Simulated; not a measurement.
Input (CCSD(T)/aug-cc-pVDZ):

Input:
```yaml
crystal:
  periodic: [false, false, false]
  atoms:
    - {symbol: C, position_ang: [0.03298780, 0.00617551, -0.64515009]}
    - {symbol: N, position_ang: [-0.03068425, -0.00588839, 0.58046353]}
    - {symbol: H, position_ang: [0.91618859, 0.29402212, -1.22721340]}
    - {symbol: H, position_ang: [-0.89932567, -0.28985645, 1.03486925]}
basis:
  gaussian:
    orbitals: aug-cc-pVDZ
total_charge: 1
magnetization: {spin_polarized: false}
correlation: {method: ccsd_t, electrons: outside_noble_gas}
```

Output:

```
Functional definition: HF
integrals: 0.04 GiB planned
636 factors; integrals over basis functions are off by at most 7.5e-4 eV
mean field: 0.11 GiB planned
mean field evaluation 1: about -2528.6749 eV, gradient 4.7e1 eV
mean field evaluation 2: about -2528.6773 eV, gradient 4.7e1 eV
mean field evaluation 4: about -2533.0432 eV, gradient 5.0e0 eV
mean field evaluation 8: about -2533.1147 eV, gradient 1.5e-1 eV
mean field evaluation 16: about -2533.1067 eV, gradient 9.9e-1 eV
mean field -2533.11524694 eV, -93.0902683178 hartree, gradient 6.9e-7 eV, S^2 0.000000; 0 other end points of the search recorded, 0 dependent functions left out; unrestricted orbitals would lower it
2 core orbitals not correlated
reference -2533.11524694 eV, -93.0902683178 hartree; 5, 5 occupied and 57, 57 virtual orbitals, 636 factors
second order -8.52397217 eV of doubles, -0.00000000 eV of singles
coupled cluster: 0.13 GiB planned
cycle   1  -8.20909420 eV  change    3.1e-1 eV  update   1.2e-1
cycle   2  -8.60055093 eV  change   -3.9e-1 eV  update   4.5e-2
cycle   3  -8.75826682 eV  change   -1.6e-1 eV  update   2.4e-2
cycle   4  -8.75353433 eV  change    4.7e-3 eV  update   7.2e-3
cycle   5  -8.76222372 eV  change   -8.7e-3 eV  update   3.1e-3
cycle   6  -8.76182842 eV  change    4.0e-4 eV  update   8.2e-4
cycle   7  -8.76181181 eV  change    1.7e-5 eV  update   2.7e-4
cycle   8  -8.76182430 eV  change   -1.2e-5 eV  update   1.0e-4
cycle   9  -8.76169853 eV  change    1.3e-4 eV  update   3.2e-5
cycle  10  -8.76168828 eV  change    1.0e-5 eV  update   8.2e-6
coupled cluster: 0.13 GiB planned
perturbative correction -0.46625143 eV, -0.0171344241 hartree
Total energy: -2542.34318664 eV, -93.4293888471 hartree
```

This state (charge 1, singlet) is run at the relaxed geometry of the species with charge 0 and multiplicity 2.
